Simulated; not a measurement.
Program: an electronic-structure code.

input.yaml

```yaml
crystal:
  periodic: [false, false, false]
  atoms:
    - { symbol: Si, position_ang: [-2.624994, 0.914943, 1.532934] }
    - { symbol: Si, position_ang: [-0.491594, 1.542602, 0.741378] }
    - { symbol: O, position_ang: [0.494649, 0.188067, 0.505367] }
    - { symbol: Si, position_ang: [1.277875, -1.243023, 0.057689] }
    - { symbol: Si, position_ang: [1.951024, -1.181411, -2.2042] }
    - { symbol: H, position_ang: [-2.529833, 0.195804, 2.84985] }
    - { symbol: H, position_ang: [-3.459849, 2.153593, 1.728627] }
    - { symbol: H, position_ang: [-3.328181, 0.022946, 0.547132] }
    - { symbol: H, position_ang: [-0.634198, 2.291395, -0.562461] }
    - { symbol: H, position_ang: [0.176358, 2.459262, 1.733546] }
    - { symbol: H, position_ang: [2.48021, -1.433242, 0.94555] }
    - { symbol: H, position_ang: [0.347258, -2.412456, 0.275959] }
    - { symbol: H, position_ang: [2.900279, -0.044018, -2.460175] }
    - { symbol: H, position_ang: [2.653139, -2.470873, -2.543107] }
    - { symbol: H, position_ang: [0.766057, -1.03439, -3.11899] }
basis:
  gaussian: { orbitals: "6-31G" }
hamiltonian:
  xc: pbe0
md:
  timestep: 0.5
  n_steps: 25
  ensemble: nvt
  temperature: 700.0
  initial_velocities: maxwell_boltzmann
  seed: 844688
  friction: 0.05
scf:
  lower_state_search: "off"
```

Command:

```bash
$ dft run input.yaml --threads 1 --pin off --max-ram 2048MiB --backend cpu --events-out ev --progress --plain --runs-dir out
```

Problem. What does the program answer?

Solution. The program refused the input.

```
Error: YAML parse error: error: line 26 column 13: unknown variant `nvt`, expected one of nve, nve_milne, nvt_langevin, nvt_nose_hoover, npt_langevin
  --> <input>:26:13
   |
24 |   timestep: 0.5
25 |   n_steps: 25
26 |   ensemble: nvt
   |             ^ unknown variant `nvt`, expected one of nve, nve_milne, nvt_langevin, nvt_nose_hoover, npt_langevin
27 |   temperature: 700.0
28 |   initial_velocities: maxwell_boltzmann
```

The PBE0/6-31G dynamics run behind this (15 atoms in its input) lasted 0.03 s of wall time on one thread of Arm Neoverse V2. The host was shared, so the time is rough. The program was a development build.
